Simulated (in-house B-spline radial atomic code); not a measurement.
Atomic self-consistent-field run: No2+ (an excited or competing configuration). Computed with a radial B-spline atomic code at the basis-set limit: Dirac-Hartree-Fock, average of configuration, Fermi nucleus of rms radius 5.89892 fm.

Command:
```bash
python run_scf.py task.json out
```
Settings (nuclear radius in fm, mass in u):
```
Z                102
configuration    [Xe] 4f14 5d10 5f14 6s2 6p5 9d1
hamiltonian      dirac
method           hf
spin_polarised   False
nucleus          fermi
rms_radius       5.89892
atomic_mass      259.101
speed_of_light   137.035999084
```

Output (hartree, bohr):
```
 radial grid: 80 intervals, B-splines of order 8, outer radius 60 bohr

 iter        energy (Eh)    residual
    1      -36734.668065    2.66e+00
    2      -36738.095794    2.29e-01
    3      -36738.505508    7.81e-02
    4      -36738.527578    3.23e-02
    5      -36738.530324    7.20e-03
    6      -36738.530605    1.05e-03
    7      -36738.530613    3.72e-04
    8      -36738.530616    4.20e-05
    9      -36738.530616    8.71e-06
   10      -36738.530616    5.13e-07

 total energy                    -36738.53062
 kinetic                           47942.8775
 electron-nucleus                 -97538.7982
 electron-electron                 12857.3901

 first-order corrections (not in the total)
   Gaunt                            61.6422
   retardation                      -6.4007
   frequency dependence             -1.6561
   self-energy                      54.0012
   Uehling                         -16.0253
   Wichmann-Kroll                    0.9473
   recoil                            0.0415

 orbital      occ     eigenvalue          <r>       <r^2>       <1/r>     <1/r^2>       r_max    small
 1s1/2      2.000     -5527.6857    0.0116198 0.000192863     149.405     66885.5    0.006638  1.63e-01
 2s1/2      2.000     -1083.8071    0.0478271  0.00278752     38.7708     11782.6     0.04112  3.92e-02
 2p1/2      2.000     -1048.3478     0.038105  0.00187154     38.8088      3941.8     0.02836  3.95e-02
 2p3/2      4.000      -809.7659    0.0497607  0.00302278     25.7006      911.36     0.03866  3.18e-02
 3s1/2      2.000      -286.3744      0.12524   0.0181327     13.9036     2838.06      0.1169  1.37e-02
 3p1/2      2.000      -270.0728     0.116937   0.0161123     13.8227     996.542      0.1075  1.37e-02
 3p3/2      4.000      -213.1553     0.137683   0.0220906     10.3502     234.958      0.1275  1.14e-02
 3d3/2      4.000      -188.1036     0.118163   0.0164002     10.2322     132.706     0.09737  1.13e-02
 3d5/2      6.000      -177.4137     0.124086   0.0179586     9.61492      113.79      0.1025  1.07e-02
 4s1/2      2.000       -79.5889     0.269916   0.0824061     5.94569     797.875      0.2591  5.13e-03
 4p1/2      2.000       -71.9389     0.266749   0.0811579     5.83926     278.821      0.2543  5.04e-03
 4p3/2      4.000       -56.1797     0.304943    0.105707      4.6834     67.8863      0.2914  4.22e-03
 4d3/2      4.000       -44.2064     0.298346    0.102544      4.5044     37.1617      0.2781  3.99e-03
 4d5/2      6.000       -41.4268      0.30933        0.11     4.28654     31.9773      0.2884  3.79e-03
 5s1/2      2.000       -19.7745     0.550568    0.338993     2.67239     216.433      0.5268  1.75e-03
 5p1/2      2.000       -16.5115      0.56697    0.361252     2.55827     72.6834      0.5369  1.65e-03
 5p3/2      4.000       -12.4114     0.646683    0.469764     2.12334       17.89      0.6095  1.34e-03
 4f5/2      6.000       -25.6580     0.291366   0.0984134     4.04313     19.6602      0.2401  3.43e-03
 4f7/2      8.000       -24.8853     0.296581    0.101811     3.96164     18.7846      0.2446  3.34e-03
 5d3/2      4.000        -7.5876     0.705449     0.56575     1.90229     8.81195      0.6432  1.11e-03
 5d5/2      6.000        -6.9672     0.733403    0.611355      1.8132     7.53222      0.6666  1.04e-03
 5f5/2      6.000        -1.5401     0.994889     1.19268     1.32767     3.02739       0.776  5.96e-04
 5f7/2      8.000        -1.4454      1.02867     1.28029     1.28477     2.81717      0.7933  5.63e-04
 6s1/2      2.000        -3.7179       1.2177     1.66038     1.11182     44.1012       1.109  4.29e-04
 6p1/2      1.667        -2.6732      1.33465     2.00449     1.00437     13.2277       1.193  3.59e-04
 6p3/2      3.333        -1.9775      1.58975     2.84229    0.812036     2.94816       1.404  2.48e-04
 9d3/2      0.400        -0.1354      15.7394     277.883   0.0886412   0.0398534       17.01  7.05e-06
 9d5/2      0.600        -0.1336      15.9642     285.775   0.0870512    0.035374       17.27  6.71e-06
```

Time taken, with all properties: 2 s on 1 thread of Arm Neoverse V1, with other jobs on the host.

For the Dirac Hamiltonian the kinetic term is c α·p + (β - 1)c².
